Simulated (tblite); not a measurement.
C9H5ClO.
SMILES: `c1(c(ccc(cc1)C#C)Cl)=O`

The geometry is computed with GFN2-xTB (gas phase).

Take the most abundant isotopes and a rigid rotor. 

(1) What are A, B and C (GHz)?

(2) Classify the top.

(3) What does the inertial defect say?

(4) Where do the levels up to J = 2 lie, in cm⁻¹?

(5) Estimate the classical rotational partition function at 10 K, 100 K and 200 K.

## Answers

(1) Ia = 215.70, Ib = 892.00, Ic = 1107.70 u·Å²; 505379 MHz·u·Å²/I gives 2343, 566.6 and 456.2 MHz, that is A = 2.3429, B = 0.5666, C = 0.4562 GHz.

(2) An asymmetric top; Ray's κ = -0.883.

(3) Planar: Δ = Ic − Ia − Ib = 0.00 u·Å². For a rigid frame Δ = −2 Σ m c², so it vanishes when all atoms lie in the ab plane; here none is more than 0.01 Å from it.

(4) Above 0(0,0):
J = 1: 1(0,1) 0.0341, 1(1,1) 0.0934, 1(1,0) 0.0971
J = 2: 2(0,2) 0.1022, 2(1,2) 0.1579, 2(1,1) 0.1690, 2(2,1) 0.3467, 2(2,0) 0.3469
Those of J = 1 are B + C, A + C and A + B.

(5) Point group Cs, symmetry number σ = 1; q = (√π/σ)·√((kT/h)³/(ABC)), k/h = 20836.6 MHz/K: 6850 at 10 K, 217000 at 100 K, 613000 at 200 K.

Its GFN2-xTB frequencies are all real (lowest 32 cm⁻¹). Zero-point vibration and centrifugal distortion are left out.

On one thread, Arm Neoverse V2 (aarch64), shared host with 96 logical CPUs at a one-minute load of 35, this took 0.24 s wall. These figures are those of the optimisation.
